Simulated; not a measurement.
All-electron atom: the rhenium ion Re53+ in [Ar] 3d4. Calculated with a radial shooting solver on a logarithmic mesh with Libxc functionals: scalar-relativistic Kohn-Sham, PBE, spin-polarised, spherical densities, finite nucleus; open shells are filled with parallel spins first (spin-orbit coupling, left out, can overturn this in heavy ions); Fermi nuclear charge, rms radius 5.3698 fm.

Unscreened Slater integrals over Kohn-Sham orbitals (eV). They are taken over the spin-up orbitals.

integral    value
F0(3d,3d)  148.65
F2(3d,3d)  76.835
F4(3d,3d)  49.704
F0(3d,3p)  137.80
F2(3d,3p)  66.148
G1(3d,3p)  70.238
G3(3d,3p)  47.137
F0(3d,3s)  136.88
G2(3d,3s)  54.593
F0(3d,2p)  188.18
F2(3d,2p)  57.059
G1(3d,2p)  53.634
G3(3d,2p)  30.906
F0(3p,3p)  131.56
F2(3p,3p)  65.814
F0(3p,3s)  130.59
G1(3p,3s)  84.913
F0(3p,2p)  174.52
F2(3p,2p)  44.295
G0(3p,2p)  17.755
G2(3p,2p)  19.574
F0(3s,3s)  129.95
F0(3s,2p)  170.18
G1(3s,2p)  17.551
F0(2p,2p)  365.20
F2(2p,2p)  172.55

Derived for the open shells (J is the average intra-shell exchange parameter used in DFT+U). 3d: Racah B = F2/49 - 5 F4/441 = 1.005 eV, C = 35 F4/441 = 3.945 eV, C/B = 3.93, F4/F2 = 0.647, J = (F2 + F4)/14 = 9.039 eV.

The run behind this took 0.13 s of wall time on one thread (processor not recorded).
